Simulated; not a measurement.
Values are calculated unless marked as measured or tabulated.
How relativity changes the ionisation of the californium ion Cf2+ ([Rn] 5f10) to Cf3+ ([Rn] 5f9). Spin-unpolarised spherical Kohn-Sham, PBEsol, point nucleus unless stated (finite: rms radius 5.8435 fm), a radial shooting solver on a logarithmic mesh with Libxc functionals. A level marked "c x" has the speed of light scaled by that factor and shares open shells by 2j + 1; other Dirac levels either fill j = l - 1/2 first or share by 2j + 1.

[
 {"level": "non-rel.", "E(Cf2+) (hartree)": "-29815.8603", "E(Cf3+) (hartree)": "-29814.6612", "IE (eV)": "32.627", "HOMO": "5f", "<r> HOMO (bohr)": "1.082"},
 {"level": "scalar-rel.", "E(Cf2+) (hartree)": "-32937.3204", "E(Cf3+) (hartree)": "-32936.3826", "IE (eV)": "25.519", "HOMO": "5f", "<r> HOMO (bohr)": "1.181"},
 {"level": "scalar-rel., finite nucleus", "E(Cf2+) (hartree)": "-32904.5693", "E(Cf3+) (hartree)": "-32903.6310", "IE (eV)": "25.533", "HOMO": "5f", "<r> HOMO (bohr)": "1.181"},
 {"level": "Dirac, 2j+1 shares", "E(Cf2+) (hartree)": "-33100.6330", "E(Cf3+) (hartree)": "-33099.7064", "IE (eV)": "25.215", "HOMO": "5f7/2", "<r> HOMO (bohr)": "1.207"},
 {"level": "Dirac, low j first", "E(Cf2+) (hartree)": "-33100.7353", "E(Cf3+) (hartree)": "-33099.8430", "IE (eV)": "24.280", "HOMO": "5f7/2", "<r> HOMO (bohr)": "1.211"},
 {"level": "Dirac, 2j+1 shares, finite nucleus", "E(Cf2+) (hartree)": "-33067.0580", "E(Cf3+) (hartree)": "-33066.1308", "IE (eV)": "25.231", "HOMO": "5f7/2", "<r> HOMO (bohr)": "1.206"},
 {"level": "Dirac, c x 0.85", "E(Cf2+) (hartree)": "-35268.6813", "E(Cf3+) (hartree)": "-35267.8478", "IE (eV)": "22.682", "HOMO": "5f7/2", "<r> HOMO (bohr)": "1.283"},
 {"level": "Dirac, c x 3", "E(Cf2+) (hartree)": "-30093.6855", "E(Cf3+) (hartree)": "-30092.5177", "IE (eV)": "31.778", "HOMO": "5f7/2", "<r> HOMO (bohr)": "1.093"},
 {"level": "Dirac, c x 100", "E(Cf2+) (hartree)": "-29816.1038", "E(Cf3+) (hartree)": "-29814.9048", "IE (eV)": "32.627", "HOMO": "5f7/2", "<r> HOMO (bohr)": "1.082"}
]

NIST Atomic Spectra Database: 22.4 eV (semi-empirical). The relativistic part of the total energy of Cf2+ is -3251 hartree (Dirac, 2j+1 shares, finite nucleus), 11 % of the non-relativistic value. Spin polarisation and multiplet splitting of open shells are left out at every level.

Beside tabulated values, note that relativity, absent from the non-relativistic runs, is large for the heavy elements, and spin-unpolarised runs miss the spin-polarisation part of the exchange energy of open shells, and scalar-relativistic runs lack spin-orbit coupling.

Time and hardware: 18 timed runs behind this needed 0.15 to 0.27 s of wall time each (median 0.23 s), on one thread (processor not recorded).
